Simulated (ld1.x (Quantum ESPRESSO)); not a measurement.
## Er (Z = 68): excitation energies, all-electron against PAW

Er, PAW, made with ld1.x (Quantum ESPRESSO) 7.5 (PBEsol, scalar-relativistic). Core [Kr] 4d10, reference 4f12 5s2 5p6 5d0 6s1 6p0 (charge +1). Waves: 5s (bound): rcut 1.60, rcutus 2.05 bohr; 6s (bound): rcut 1.60, rcutus 2.05 bohr; 5p (bound): rcut 2.30, rcutus 2.70 bohr; 6p (bound, empty): rcut 2.30, rcutus 2.70 bohr; 5d (bound, empty): rcut 2.50, rcutus 3.30 bohr; 5d channel at 0.15 Ry: rcut 2.50, rcutus 3.30 bohr; 4f (bound): rcut 0.60, rcutus 0.75 bohr; 4f channel at 2.6 Ry: rcut 0.60, rcutus 0.75 bohr. Local part: all-electron potential smoothed inside 1.10 bohr (lloc = -1). Core correction: a·sin(br)/r model core, default radius (ld1.x builds one for every PAW set, though the input has nlcc=.false.). Augmentation charge: BESSEL, radius 0.40 bohr.

Energies are relative to the spin-unpolarised reference configuration 4f12 5s2 5p6 5d0 6s1 6p0; without spin polarisation the order of configurations can differ from experiment. Not all tests gave a result: test run stopped at test 5 of 7 (negative rho), 1 before it not solved. Left out of the table: 4f11 5s2 5p6 5d0 6s0 6p0 (solver errors, printed error -4200 eV).

Its overlap operator is not positive definite in a basis up to 400 Ry (lowest eigenvalue p -0.89, d -0.24), so the file is unfit for use: the generalised eigenproblem breaks down once the basis is large enough, and its test numbers describe a broken file.

```csv
valence configuration,charge,ΔE all-electron (eV),error AE − PS (meV)
4f12 5s2 5p6 5d0 6s2 6p0,0,-6.395,-5.9
4f12 5s2 5p6 5d0 6s0 6p0,+2,11.838,-45
4f12 5s2 5p6 5d1 6s0 6p0,+1,2.499,+183
```

Levels in the configuration 4f12 5s2 5p6 5d0 6s0 6p0:

```csv
level,all-electron (eV),pseudo (eV)
4f,-17.465,-17.401
5s,-66.366,-66.606
5p,-40.805,-40.781
```

Note: ghost state, extra bound levels that the all-electron valence spectrum of the same l lacks: s at -120.3 eV (p, d not tested). A true bound ghost makes a file unfit for plane-wave use.

Timing: the calculation behind this took 4.8 s of wall time on one thread (processor not recorded).
